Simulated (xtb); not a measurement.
xtb input (GFN2-xTB):

```bash
xtb mol.xyz --gfn 2 --sp --chrg 0 --uhf 0
```
mol.xyz:
```
12

C      2.20953168     0.44407123     0.27924714
Si     0.83028340    -0.77653114    -0.13866793
B     -0.98839941     0.13118698    -0.03974799
O     -1.15906813     1.45339414     0.28895491
O     -2.10597956    -0.59695485    -0.31101093
H      2.21815180     1.28439037    -0.41934462
H      3.18941335    -0.03331088     0.22896745
H      2.09085368     0.84309746     1.28966023
H      1.05869725    -1.32305267    -1.50183793
H      0.88654345    -1.91984269     0.80936403
H     -0.34322149     1.92711081     0.47204599
H     -2.91921711    -0.07883304    -0.23779881
```

Output:

```
           -------------------------------------------------
          |                Calculation Setup                |
           -------------------------------------------------

           -------------------------------------------------
          |                 G F N 2 - x T B                 |
           -------------------------------------------------

        Reference                      10.1021/acs.jctc.8b01176
      * Hamiltonian:
        H0-scaling (s, p, d)           1.850000    2.230000    2.230000
        zeta-weighting                 0.500000
      * Dispersion:
        s8                             2.700000
        a1                             0.520000
        a2                             5.000000
        s9                             5.000000
      * Repulsion:
        kExp                           1.500000    1.000000
        rExp                           1.000000
      * Coulomb:
        alpha                          2.000000
        third order                    shell-resolved
        anisotropic                    true
        a3                             3.000000
        a5                             4.000000
        cn-shift                       1.200000
        cn-exp                         4.000000
        max-rad                        5.000000

          ...................................................
          :                      SETUP                      :
          :.................................................:
          :  # basis functions                  33          :
          :  # atomic orbitals                  32          :
          :  # shells                           18          :
          :  # electrons                        30          :
          :  max. iterations                   250          :
          :  Hamiltonian                  GFN2-xTB          :
          :  restarted?                      false          :
          :  GBSA solvation                  false          :
          :  PC potential                    false          :
          :  electronic temp.          300.0000000     K    :
          :  accuracy                    1.0000000          :
          :  -> integral cutoff          0.2500000E+02      :
          :  -> integral neglect         0.1000000E-07      :
          :  -> SCF convergence          0.1000000E-05 Eh   :
          :  -> wf. convergence          0.1000000E-03 e    :
          :  Broyden damping             0.4000000          :
          :  net charge                          0          :
          :  unpaired electrons                  0          :
          ...................................................

 iter      E             dE          RMSdq      gap      omega  full diag
   1    -16.8504989 -0.168505E+02  0.700E+00    4.32       0.0  T
   2    -16.9838950 -0.133396E+00  0.486E+00    4.01       1.0  T
   3    -16.9956569 -0.117619E-01  0.249E+00    4.17       1.0  T
   4    -16.9941066  0.155033E-02  0.199E+00    4.25       1.0  T
   5    -17.0015023 -0.739571E-02  0.144E+00    4.25       1.0  T
   6    -17.0068930 -0.539063E-02  0.221E-01    4.25       1.0  T
   7    -17.0070263 -0.133390E-03  0.682E-02    4.25       1.0  T
   8    -17.0070285 -0.213401E-05  0.246E-02    4.24       1.2  T
   9    -17.0070288 -0.317187E-06  0.609E-03    4.24       4.7  T
  10    -17.0070286  0.213742E-06  0.715E-03    4.24       4.0  T
  11    -17.0070288 -0.243654E-06  0.271E-03    4.24      10.7  T
  12    -17.0070289 -0.602190E-07  0.599E-04    4.24      48.2  T
  13    -17.0070289 -0.610388E-09  0.825E-05    4.24     349.9  T

   *** convergence criteria satisfied after 13 iterations ***

         #    Occupation            Energy/Eh            Energy/eV
      -------------------------------------------------------------
         1        2.0000           -0.7103146             -19.3286
       ...           ...                  ...                  ...
         9        2.0000           -0.4776454             -12.9974
        10        2.0000           -0.4682416             -12.7415
        11        2.0000           -0.4649990             -12.6533
        12        2.0000           -0.4522570             -12.3065
        13        2.0000           -0.4120041             -11.2112
        14        2.0000           -0.4024698             -10.9518
        15        2.0000           -0.3607985              -9.8178 (HOMO)
        16                         -0.2048722              -5.5749 (LUMO)
        17                         -0.1605795              -4.3696
        18                         -0.1370511              -3.7294
        19                         -0.1159408              -3.1549
        20                         -0.0677113              -1.8425
       ...                                ...                  ...
        32                          0.6813188              18.5396
      -------------------------------------------------------------
                  HL-Gap            0.1559263 Eh            4.2430 eV
             Fermi-level           -0.2828353 Eh           -7.6963 eV

 SCC (total)                   0 d,  0 h,  0 min,  0.006 sec
 SCC setup                      ...        0 min,  0.000 sec (  2.029%)
 Dispersion                     ...        0 min,  0.000 sec (  1.228%)
 classical contributions        ...        0 min,  0.000 sec (  0.456%)
 integral evaluation            ...        0 min,  0.001 sec ( 17.684%)
 iterations                     ...        0 min,  0.003 sec ( 47.677%)
 molecular gradient             ...        0 min,  0.002 sec ( 29.783%)
 printout                       ...        0 min,  0.000 sec (  0.974%)

         :::::::::::::::::::::::::::::::::::::::::::::::::::::
         ::                     SUMMARY                     ::
         :::::::::::::::::::::::::::::::::::::::::::::::::::::
         :: total energy             -16.866739842681 Eh    ::
         :: gradient norm              0.033434150110 Eh/a0 ::
         :: HOMO-LUMO gap              4.242970452873 eV    ::
         ::.................................................::
         :: SCC energy               -17.007019305695 Eh    ::
         :: -> isotropic ES            0.081197968255 Eh    ::
         :: -> anisotropic ES          0.003718077173 Eh    ::
         :: -> anisotropic XC          0.001430309820 Eh    ::
         :: -> dispersion             -0.006027014879 Eh    ::
         :: repulsion energy           0.140279463014 Eh    ::
         :: add. restraining           0.000000000000 Eh    ::
         :: total charge              -0.000000000000 e     ::
         :::::::::::::::::::::::::::::::::::::::::::::::::::::

           -------------------------------------------------
          |                Property Printout                |
           -------------------------------------------------

    * Orbital Energies and Occupations

         #    Occupation            Energy/Eh            Energy/eV
      -------------------------------------------------------------
         1        2.0000           -0.7103146             -19.3286
       ...           ...                  ...                  ...
         3        2.0000           -0.6795850             -18.4924
         4        2.0000           -0.5845599             -15.9067
         5        2.0000           -0.5731862             -15.5972
         6        2.0000           -0.5576749             -15.1751
         7        2.0000           -0.5099347             -13.8760
         8        2.0000           -0.5027053             -13.6793
         9        2.0000           -0.4776454             -12.9974
        10        2.0000           -0.4682416             -12.7415
        11        2.0000           -0.4649990             -12.6533
        12        2.0000           -0.4522570             -12.3065
        13        2.0000           -0.4120041             -11.2112
        14        2.0000           -0.4024698             -10.9518
        15        2.0000           -0.3607985              -9.8178 (HOMO)
        16                         -0.2048722              -5.5749 (LUMO)
        17                         -0.1605795              -4.3696
        18                         -0.1370511              -3.7294
        19                         -0.1159408              -3.1549
        20                         -0.0677113              -1.8425
        21                         -0.0258513              -0.7035
        22                          0.0985330               2.6812
        23                          0.1441705               3.9231
        24                          0.1836738               4.9980
        25                          0.2173502               5.9144
        26                          0.2198119               5.9814
       ...                                ...                  ...
        32                          0.6813188              18.5396
      -------------------------------------------------------------
                  HL-Gap            0.1559263 Eh            4.2430 eV
             Fermi-level           -0.2828353 Eh           -7.6963 eV

     #   Z          covCN         q      C6AA      α(0)
     1   6 C        3.649    -0.208    24.998     7.183
     2  14 Si       3.613     0.379   100.951    19.287
     3   5 B        2.489     0.348    18.278     7.507
     4   8 O        1.592    -0.492    22.754     6.437
     5   8 O        1.592    -0.473    22.354     6.381
     6   1 H        0.924     0.018     2.771     2.603
     7   1 H        0.924     0.025     2.655     2.548
     8   1 H        0.924     0.018     2.771     2.603
     9   1 H        0.911    -0.107     5.803     3.768
    10   1 H        0.911    -0.107     5.803     3.768
    11   1 H        0.805     0.293     0.743     1.354
    12   1 H        0.805     0.305     0.706     1.320

 Mol. C6AA /au·bohr⁶  :       1592.344512
 Mol. C8AA /au·bohr⁸  :      47963.747797
 Mol. α(0) /au        :         64.757952

Wiberg/Mayer (AO) data.
largest (>0.10) Wiberg bond orders for each atom

 ---------------------------------------------------------------------------
     #   Z sym  total        # sym  WBO       # sym  WBO       # sym  WBO
 ---------------------------------------------------------------------------
     1   6 C    3.971 --     7 H    0.993     8 H    0.988     6 H    0.988
                             2 Si   0.910
     2  14 Si   3.577 --     1 C    0.910    10 H    0.893     9 H    0.893
                             3 B    0.846
     3   5 B    3.354 --     5 O    1.225     4 O    1.170     2 Si   0.846
     4   8 O    2.138 --     3 B    1.170    11 H    0.896
     5   8 O    2.166 --     3 B    1.225    12 H    0.879
     6   1 H    1.000 --     1 C    0.988
     7   1 H    0.999 --     1 C    0.993
     8   1 H    1.000 --     1 C    0.988
     9   1 H    0.989 --     2 Si   0.893
    10   1 H    0.989 --     2 Si   0.893
    11   1 H    0.914 --     4 O    0.896
    12   1 H    0.907 --     5 O    0.879
 ---------------------------------------------------------------------------

Topologies differ in total number of bonds
Writing topology from bond orders to xtbtopo.mol

molecular dipole:
                 x           y           z       tot (Debye)
 q only:        0.065       0.281       0.077
   full:       -0.042       0.821       0.209       2.155
molecular quadrupole (traceless):
                xx          xy          yy          xz          yz          zz
 q only:        0.196       0.137      -0.561       0.018      -0.245       0.365
  q+dip:        1.410       0.321      -1.978       0.133      -0.676       0.569
   full:        1.897       0.858      -2.248       0.326      -0.644       0.351

           -------------------------------------------------
Note: The following floating-point exceptions are signalling: IEEE_UNDERFLOW_FLAG IEEE_DENORMAL
normal termination of xtb
          | TOTAL ENERGY              -16.866739842681 Eh   |
          | GRADIENT NORM               0.033434150110 Eh/α |
          | HOMO-LUMO GAP               4.242970452873 eV   |
           -------------------------------------------------

------------------------------------------------------------------------
------------------------------------------------------------------------
 total:
 SCF:
```
